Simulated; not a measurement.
```xyz
8

O    -0.808    1.163    1.221
B    -0.080    0.623    0.236
B     0.848    0.047   -0.844
C    -0.060   -0.975   -0.251
H    -0.443    1.990    1.546
H     1.360    0.059   -1.910
H    -0.398   -1.861   -0.785
H    -0.419   -1.047    0.786
```

Charge 0, multiplicity 1.

List the PBE0/def2-TZVPP orbital energies in eV. (Best estimate.)

Computed: Occupied: -523.85, -278.35, -185.82, -183.67, -29.59, -20.81, -16.36, -14.50, -12.92, -12.25, -11.12, -10.23, -7.98, -7.13. Lowest empty: -0.82, 0.50, 1.40, 1.70, 1.88, 2.59, 3.35, 3.59.
